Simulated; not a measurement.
Results of a calculation; reference values are marked as such.
Question: All-electron atom: Hs3+ in [Rn] 5f14 6d3 7s1 6f1 (not the ground configuration). Level of theory: non-relativistic Kohn-Sham, r2SCAN, spin-polarised, spherical densities, point nucleus; open shells are filled with parallel spins first (spin-orbit coupling, left out, can overturn this in heavy ions); meta-GGA in the generalised Kohn-Sham scheme; relativity is left out, which matters for an element this heavy (a radial shooting solver on a logarithmic mesh with Libxc functionals). Some entries of the table are withheld. Estimate them.

| orbital | occ. | eigenvalue (eV) | <1/r> (bohr^-1) |
|---|---|---|---|
| 1s up | 1 | -140307.0 | 107.4 |
| 1s down | 1 | -140307.0 | 107.4 |
| 2s up | 1 | -25211.48 | 25.66 |
| 2s down | 1 | -25211.26 | 25.66 |
| 2p up | 3 | -24515.58 | 25.70 |
| 2p down | 3 | -24515.42 | 25.70 |
| 3s up | 1 | -6743.459 | 10.26 |
| 3s down | 1 | -6743.398 | 10.26 |
| 3p up | 3 | -6391.607 | 10.22 |
| 3p down | 3 | -6391.549 | 10.22 |
| 3d up | 5 | -5734.591 | 10.19 |
| 3d down | 5 | -5734.468 | 10.19 |
| 4s up | 1 | -1890.390 | 4.807 |
| 4s down | 1 | -1890.326 | 4.807 |
| 4p up | 3 | -1718.164 | 4.734 |
| 4p down | 3 | -1718.077 | 4.734 |
| 4d up | 5 | -1395.170 | 4.601 |
| 4d down | 5 | -1395.030 | 4.601 |
| 4f up | 7 | -942.1999 | 4.412 |
| 4f down | 7 | -942.0528 | 4.412 |
| 5s up | 1 | -474.0930 | 2.333 |
| 5s down | 1 | -473.8005 | 2.332 |
| 5p up | 3 | -399.9068 | 2.249 |
| 5p down | 3 | -399.6234 | 2.248 |
| 5d up | 5 | -266.0156 | 2.067 |
| 5d down | 5 | -265.7167 | 2.067 |
| 6s up | 1 | -102.1358 | 1.028 |
| 6s down | 1 | -99.9361 | 1.039 |
| 5f up | 7 | (1) | 1.701 |
| 5f down | 7 | (2) | 1.706 |
| 6p up | 3 | (3) | 0.9395 |
| 6p down | 3 | (4) | 0.9532 |
| 6d up | 3 | -42.1660 | 0.7408 |
| 6d down | 0 | -38.3151 | 0.7625 |
| 7s up | 1 | -29.6124 | 0.4555 |
| 6f up | 1 | -13.6077 | 0.3682 |

Answer: 
(1) 5f up eigenvalue (eV): -98.5311
(2) 5f down eigenvalue (eV): -97.9986
(3) 6p up eigenvalue (eV): -78.7283
(4) 6p down eigenvalue (eV): -76.0925

Run time: the run behind this took 0.24 s on one thread of Intel Xeon Platinum 8559C. The host was shared, so the time is rough.
